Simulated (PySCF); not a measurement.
# Core binding energy against partial charge

Species: C4H8Si.
Cartesian coordinates in Å at the GFN2-xTB level; atoms count from 1:
```
atom  x, y, z in Å
Si1    1.9402   -0.0869    0.3018
C2     0.3773   -0.0931   -0.7824
C3    -0.8688   -0.4500    0.0031
C4    -1.5964    0.5893    0.7998
C5    -2.1849    0.2059   -0.2948
H6     3.1073    0.2218   -0.5281
H7     2.1118   -1.4036    0.9189
H8     1.8046    0.9283    1.3490
H9     0.4982   -0.8042   -1.6036
H10    0.2400    0.8904   -1.2373
H11   -0.8655   -1.4762    0.3681
H12   -1.5734    1.2026    1.6669
H13   -2.9946    0.2763   -0.9793
```

Binding energies: PySCF, delta-SCF UKS SCAN, pcX-2 on the ionised atom, pcseg-1 elsewhere, spin-free X2C. Charges: PBE0/pcSseg-1 ground-state density, for the ionised atom.

| atom | environment | C 1s (eV) | Mulliken (e) | IAO (e) | Hirshfeld (e) | ESP (e) |
| --- | --- | --- | --- | --- | --- | --- |
| C2 | sp3 carbon bound to silicon | 289.89 | -0.449 | -0.548 | -0.166 | -0.306 |
| C4 | alkene CH carbon | 290.60 | -0.060 | -0.164 | -0.048 | -0.200 |
| C3 | allylic carbon | 290.97 | -0.204 | -0.109 | -0.045 | +0.066 |

Task: Give the correlation coefficient and slope of binding energy on charge for each scheme.

Result: IAO: r = 0.97, slope 2.2 eV per e; Hirshfeld: r = 0.95, slope 7.5 eV per e; ESP: r = 0.91, slope 2.6 eV per e; Mulliken: r = 0.75, slope 2.1 eV per e. On 3 points no scheme stands out.

Task: The point-charge model writes a binding energy as kq + V + constant, with V the potential of the other atoms' charges at the site. What does it give with the IAO charges?

Result: V = Σ 14.40 eV Å × q/r over all other atoms: +5.86 eV at C2, +0.77 eV at C4, -1.29 eV at C3. Fitting binding energy − V to q gives k = 17.4 eV per e and leaves an rms residual of 0.61 eV, against 0.10 eV for the fit on q alone. The model has no term for differences in relaxation between sites.

One conformer (not necessarily the lowest) at the GFN2-xTB geometry, without solvent, vibrations or thermal averaging.

Time and hardware: of two timed runs behind this (inputs of 13 atoms), the shorter took 11 s of wall time and the longer 40 s, on one thread of Arm Neoverse V2. Among them: PBE0/pcSseg-1 NMR shielding, 11 s. The hosts were shared with other jobs, which can slow a run.
